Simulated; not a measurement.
Consider the formal hydrolysis of the Sn–O bond: `CC[O][Sn]([CH3])([Cl])[Cl]` + H₂O → `[CH3][Sn]([OH])([Cl])[Cl]` + `CCO`.

Isolated molecules relaxed with PBE0-D4/def2-TZVP; ΔE leaves out vibrations. CCSD(T)/CBS is the MP2 limit (def2-TZVPP, def2-QZVPP) plus CCSD(T) − MP2 in def2-TZVPP, frozen cores. This one scheme is used for every species. DFT in def2-TZVPP. def2 core potentials past Kr. For Sn outer-core shells are correlated without core-valence functions, which leaves a few kJ/mol of doubt a bond. One conformer a species, not always the lowest.

`CC[O][Sn]([CH3])([Cl])[Cl]`:

Cartesian coordinates in Å:
```
C 0.998 0.431 2.166
C -0.390 0.674 1.620
O -0.414 0.841 0.212
Sn 0.009 -0.584 -1.035
C -0.890 -0.196 -2.904
Cl 2.315 -0.773 -1.248
Cl -0.710 -2.563 -0.054
H 0.972 0.390 3.258
H 1.406 -0.520 1.809
H 1.678 1.229 1.863
H -0.801 1.601 2.034
H -1.061 -0.141 1.920
H -0.617 0.812 -3.214
H -0.525 -0.922 -3.628
H -1.970 -0.278 -2.797
```

H₂O:

```xyz
3

O     0.359   -0.097    0.113
H    -0.464   -0.267    0.575
H     0.104    0.365   -0.688
```

`[CH3][Sn]([OH])([Cl])[Cl]`:

```xyz
9

C     0.432   -0.249   -1.436
Sn   -0.178   -0.146    0.580
O    -0.326    1.712    1.130
Cl   -2.231   -1.156    0.958
Cl    1.300   -1.192    2.030
H     1.431    0.177   -1.518
H     0.441   -1.292   -1.748
H    -0.272    0.320   -2.040
H    -0.597    1.826    2.045
```

`CCO`:

```xyz
9

C     0.114    0.521    0.741
C     0.282   -0.478   -0.383
O    -0.944   -0.840   -0.984
H     1.075    0.739    1.214
H    -0.567    0.133    1.502
H    -0.293    1.467    0.370
H     0.706   -1.410   -0.001
H     0.985   -0.089   -1.133
H    -1.358   -0.043   -1.326
```

```
          level  ΔE (eV)
    LDA (SPW92)     0.01
            PBE    -0.07
         r2SCAN    -0.02
CCSD/def2-TZVPP     0.02
```

(1) What does CCSD(T)/CBS give? (An estimate is asked.)

Largest T1 diagnostic among the species: 0.012.

Results:

(1) The program gave: +0.09 eV. The listed levels differ from it by -0.08, -0.16, -0.11, -0.07 eV.

At CCSD(T), def2-SVP lies −0.03 eV from the extrapolated value and def2-TZVPP −0.03 eV. Leaving LDA and LC-ωPBE aside and taking each functional with its dispersion term where it has one, the values, not all of them listed here, spread over 0.08 eV, from B2PLYP to BLYP-D4. LDA lies +0.08 eV from PBE without D4. In def2-TZVPP, CCSD(T) changes the Hartree–Fock value by +0.17 eV (the triples alone add +0.03 eV) and MP2 changes it by +0.20 eV.

CCSD(T)/CBS has its own doubt, a few kJ/mol and more with outer-core shells, so smaller differences from it don't rank the levels.

Wall-clock times of runs on species here (3 to 15 atoms): CCSD(T)/def2-QZVPP single point, 1.4 s on 2 threads; PBE0-D4/def2-TZVPP single point (4 runs), 0.2 to 4.4 s each on 2 to 4 threads, plus one NVIDIA H100 GPU for one of the runs; BLYP-D4/def2-TZVPP single point (4 runs), 0.2 to 3 s each on 2 to 4 threads, plus one NVIDIA H100 GPU for one of the runs; MP2/def2-QZVPP single point (3 runs), 4.3 to 19 s each on 2 to 4 threads, plus one NVIDIA H100 GPU for one of the runs; PBE0-D4/def2-TZVP relaxation (4 runs), 0.8 to 50 s each on 2 to 4 threads, plus one NVIDIA H100 GPU for one of the runs; PBE0-D4/def2-TZVP vibrational analysis (4 runs), 0.8 s to 2.9 min each on 2 to 4 threads, plus one NVIDIA H100 GPU for one of the runs. The processor wasn't recorded. Some GPUs were shared, and the program was a development build.
